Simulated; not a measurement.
A set of 12 reactions (ligand exchange), with CCSD(T)/CBS values in kJ/mol:

```json
{"reaction": "`CNB[SiH2]O` + NH₃ → `NB[SiH2]O` + CH₃NH₂", "ΔE": "16.7"}
{"reaction": "`OC(Cl)O[SiH3]` + `O[Si](O)(F)O[SiH3]` → `O[Si](F)(O[SiH3])O[SiH3]` + `OC(O)Cl`", "ΔE": "-19.0"}
{"reaction": "`Bc1ccccc1` + `[CH2]1[NH][AlH]1` → `B[N]1[CH2][AlH]1` + `c1ccccc1`", "ΔE": "-110.5"}
{"reaction": "`[NH2][GeH]1[CH2][O]1` + HCl → `[Cl][GeH]1[CH2][O]1` + NH₃", "ΔE": "-57.8"}
{"reaction": "`C[SiH2][SiH2]C` + `C[SeH]` → `C[SiH2][Se]C` + `C[SiH3]`", "ΔE": "-69.7"}
{"reaction": "`[F][GeH]([F])[SiH3]` + CH₃NH₂ → `C[NH][GeH]([F])[F]` + SiH₄", "ΔE": "-18.7"}
{"reaction": "`C[SiH2][SiH2]C` + `N[PH][AlH2]` → `C[SiH2]N[PH][AlH2]` + `C[SiH3]`", "ΔE": "-62.0"}
{"reaction": "`FC[SiH](F)[SiH3]` + H₂S → `FC[SiH](F)S` + SiH₄", "ΔE": "-76.9"}
{"reaction": "`O[SiH](F)S[SiH2]F` + `N[SiH](O)F` → `O[SiH](F)N[SiH2]F` + `O[SiH](F)S`", "ΔE": "-3.4"}
{"reaction": "`[F][Ti]([F])([F])[c]1ccccc1` + NH₃ → `[NH2][Ti]([F])([F])[F]` + `c1ccccc1`", "ΔE": "-83.4"}
{"reaction": "`C=N[SiH](O)S` + CH₃SH → `CS[SiH](O)S` + `C=N`", "ΔE": "-17.0"}
{"reaction": "`B[CH2][Zn][NH2]` + `C1N[SiH2]1` → `[NH2][Zn][N]1C[SiH2]1` + `BC`", "ΔE": "-3.0"}
```

Computed with an electronic-structure code on PBE0-D4/def2-TZVP structures; ΔE is electronic, products minus reactants. CCSD(T)/CBS adds triple-zeta CCSD(T) − MP2 to the extrapolated MP2 energy (def2 sets, frozen cores). This one scheme is used for every species. Functionals use def2-TZVPP. B3LYP here is the variant with VWN-RPA as its local correlation; programs differ in this. For Ge, Se, Ti outer-core shells are correlated without core-valence functions, which leaves a few kJ/mol of doubt a bond. Scalar relativity is left out up to krypton. One conformer a species, not always the lowest.

**Question.** Give the mean, mean absolute and largest difference (level minus CCSD(T)/CBS, kJ/mol) for: PBE-D4, PBE0-D4, B3LYP-D4, ωB97M-V, B2PLYP, PBE, B3LYP, HF/def2-TZVPP, MP2/def2-TZVPP, SCS-MP2/def2-TZVPP, CCSD(T)/def2-TZVPP, HF/CBS(def2), MP2/CBS(def2), CCSD/CBS(def2). (Best estimate.)

**Answer.** The program gave:
```csv
level,mean,mean absolute,largest
PBE-D4,5.4,8.7,19.4
PBE0-D4,3.3,6.3,14.0
B3LYP-D4,0.1,3.4,7.0
ωB97M-V,-1.0,3.2,-7.7
B2PLYP,-1.6,3.3,-11.3
PBE,5.3,9.6,21.4
B3LYP,-0.1,5.5,-14.8
HF/def2-TZVPP,-7.2,10.0,-18.8
MP2/def2-TZVPP,-2.8,3.6,-10.3
SCS-MP2/def2-TZVPP,-3.2,4.3,-10.6
CCSD(T)/def2-TZVPP,-0.2,2.1,-4.8
HF/CBS(def2),-7.6,10.7,-21.3
MP2/CBS(def2),-2.6,4.0,-10.5
CCSD/CBS(def2),-0.8,1.5,-3.8
```

The largest T1 diagnostic in the set is 0.024, for `[NH2][Ti]([F])([F])[F]` (customary mark 0.02).

CCSD(T)/CBS is a level of theory with its own doubt, and the functionals carry their triple-zeta basis error, so these figures describe this set and don't rank the functionals.

Wall times of runs on species here (2 to 15 atoms): PBE-D4/def2-TZVPP single point (41 runs), 0.2 to 7.5 s each on 2 to 4 threads, plus one NVIDIA H100 GPU for 3 of the runs; B3LYP-D4/def2-TZVPP single point (41 runs), 0.25 to 10 s each on 2 to 4 threads, plus one NVIDIA H100 GPU for 3 of the runs; PBE0-D4/def2-TZVP relaxation (41 runs), 0.6 s to 6.1 min each on 2 to 4 threads, plus one NVIDIA H100 GPU for 3 of the runs; PBE0-D4/def2-TZVP vibrational analysis (35 runs), 1.5 s to 6.2 min each on 2 to 4 threads, plus one NVIDIA H100 GPU for one of the runs. They ran on various AMD EPYC, Arm Neoverse and Intel Xeon processors (where recorded). Some hosts and some GPUs were shared, so the times are rough. The program was a development build.
